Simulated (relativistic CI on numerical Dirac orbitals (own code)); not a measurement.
Radial Dirac CI calculation of Se⁹⁺.

Command:

```sh
python run_levels.py task.json out
```

Input:

```
atom Se  Z=34  charge=9  electrons=25
nucleus A=80  rms_radius_fm=4.1400
hamiltonian dirac-coulomb  breit=on  qed=on  c_scale=1
orbitals kli  potential=per-configuration
slater_scale 1
correlation none
mixing on
grid step=0.0125 r_max=10.3
scf mixing=0.05 start=green max_iterations=150 tolerance=2e-08 node_fill=0.05
configurations
  [Ar] 3d7
end
```

Output:

```
SCF 1: [Ar] 3d7
 iter      energy (Ha)   residual   last orbital (Ha)
    1     -2363.686022   3.44e+00    -19.65731
    2     -2367.931940   3.23e+00    -18.86173
    3     -2398.121979   3.65e-01     -9.29345
    4     -2398.771775   1.38e-01    -10.02665
    5     -2398.762249   1.12e-01     -9.78170
    6     -2398.817038   2.65e-02     -9.65621
    7     -2398.818475   1.32e-02     -9.60247
    8     -2398.818598   6.20e-04     -9.57708
    9     -2398.818653   4.88e-04     -9.57902
   10     -2398.818638   1.86e-05     -9.57811
   11     -2398.818637   7.53e-06     -9.57808
   12     -2398.818637   3.67e-08     -9.57806
   13     -2398.818637   7.66e-09     -9.57806
orbital energies (Ha): 2s -67.3250  2p1/2 -61.2507  2p3/2 -59.7179  3s -15.5665  3p1/2 -13.4638  3p3/2 -13.2271  3d3/2 -9.6184  3d5/2 -9.5781
configuration averages (Ha): Dirac-Coulomb, Breit, QED
  3d7                          -2398.818637    1.165163    0.785859
levels: no., configuration, term, J, E (cm-1), weight
   1 3d7                    4F   9/2              0.0  0.98
   2 3d7                    4F   7/2           5335.4  1.00
   3 3d7                    4F   5/2           8844.2  0.99
   4 3d7                    4F   3/2          11111.4  0.98
   5 3d7                    2G   9/2          38645.2  0.90
   6 3d7                    4P   5/2          38741.6  0.98
   7 3d7                    4P   3/2          38749.5  0.79
   8 3d7                    4P   1/2          42167.8  0.92
   9 3d7                    2G   7/2          43835.7  0.99
  10 3d7                    2H   11/2         51362.6  1.00
  11 3d7                    2P   3/2          51543.3  0.55
  12 3d7                    2D   5/2          56474.3  0.97
  13 3d7                    2H   9/2          56527.9  0.91
  14 3d7                    2P   1/2          56739.7  0.92
lowest total energy -2397.097605 Ha
end: converged
```

Against the reference input this run has: SCF mixing 0.05. The reference run ends at -2397.097605 Ha with Breit and QED terms. The change (SCF mixing 0.05) leaves the energy and the levels as they were.
